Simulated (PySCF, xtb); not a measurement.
C6H5O, SMILES c1[c]ccc(O)c1, multiplicity 2.

Coordinates come from a PBE0-D3(BJ)/def2-SVP optimisation. The isomer is the one that the SMILES or the coordinates give; other isomers of the formula were not compared. Other conformers were not sampled.

Level of theory: IEF-PCM-PBE0/def2-SVP in PySCF 2.14.0.

The values are the electrostatic part of the solvation free energy, E(continuum) − E(gas) at the gas-phase geometry, in a cavity of scaled van der Waals radii (PySCF's table); cavitation and dispersion terms are not included. The dipole moment in vacuum is 1.66 D.

Q: Estimate the values in water (ε = 78.36), dimethylsulfoxide (ε = 46.83), ethanol (ε = 24.85). (The exact figures need the calculation; the answer reports its results.)

A: 
```json
[
 {"solvent": "water", "ε": "78.36", "ΔG(elec) (kcal/mol)": "-6.2", "dipole (D)": "2.33"},
 {"solvent": "dimethylsulfoxide", "ε": "46.83", "ΔG(elec) (kcal/mol)": "-6.1", "dipole (D)": "2.32"},
 {"solvent": "ethanol", "ε": "24.85", "ΔG(elec) (kcal/mol)": "-5.9", "dipole (D)": "2.29"}
]
```

For comparison, GFN2-xTB/ALPB(water) (xtb, at the GFN2-xTB geometry, all terms of that model) gives -4.7 kcal/mol.
